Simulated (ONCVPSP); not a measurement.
How hard is this silver ONCV potential?

```json
{
  "Element": "Ag",
  "Generator": "ONCVPSP 4.0.1",
  "Type": "optimised norm-conserving Vanderbilt (ONCV)",
  "Functional": "PBE",
  "Relativity": "fully relativistic",
  "Frozen core": "[Ar] 3d10",
  "Valence charge": "19",
  "Reference configuration": "4s2 4p6 4d10 5p1",
  "Partial waves": "4s: rc 1.05 bohr, ncon 4, nbas 7, qcut 6.2 1/bohr, 2 projectors, debl 3.6 Ha; 4p+5p: rc 1.35 bohr, ncon 3, nbas 6, qcut 8.2 1/bohr, 3 projectors, debl 1.1 Ha; 4d: rc 2.00 bohr, ncon 4, nbas 9, qcut 8.5 1/bohr, 2 projectors, debl 1.5 Ha",
  "Local potential": "polynomial inside 1.00 bohr (lpopt 5, dvloc0 1 Ha)",
  "Core correction": "Teter function fitted to the true core (icmod 2), fcfact 0.7"
}
```

Open shells are filled in proportion to 2j + 1.

For each optimised wave give the share of its norm inside rc, the residual kinetic energy above qcut (Ha) and the cutoffs (Ha) for errors of 10, 1, 0.1 and 0.01 mHa per electron.

```
               wave  norm inside rc  residual KE  10 mHa  1 mHa  0.1 mHa     0.01 mHa
                 4s           0.705      6.2e-02    78.7  107.1    126.9  not reached
      s projector 2           0.057      1.7e-02    21.4   53.7    103.6        159.0
           4p j=3/2           0.836      2.6e-05    13.9   17.3     28.3         64.6
           5p j=3/2           0.013      3.1e-06     8.6   12.9     16.7         29.5
p projector 3 j=3/2           0.039      2.1e-05    11.6   15.5     27.9         36.2
           4p j=1/2           0.859      1.8e-05    15.2   18.6     22.7         61.1
           5p j=1/2           0.014      3.1e-06     9.4   14.0     17.8         28.5
p projector 3 j=1/2           0.039      1.8e-05    12.5   16.4     23.8         36.0
           4d j=5/2           0.841      8.0e-08    19.6   24.3     28.2         31.1
d projector 2 j=5/2           0.090      1.5e-07    17.7   23.2     27.8         31.2
           4d j=3/2           0.851      8.7e-08    19.8   24.5     28.2         31.2
d projector 2 j=3/2           0.091      1.7e-07    17.8   23.4     27.9         31.3
```

The occupied waves need 107 Ha and 127 Ha for 1 and 0.1 mHa.

Time and hardware: the ONCVPSP run behind this needed 7.8 s on one thread (processor not recorded).
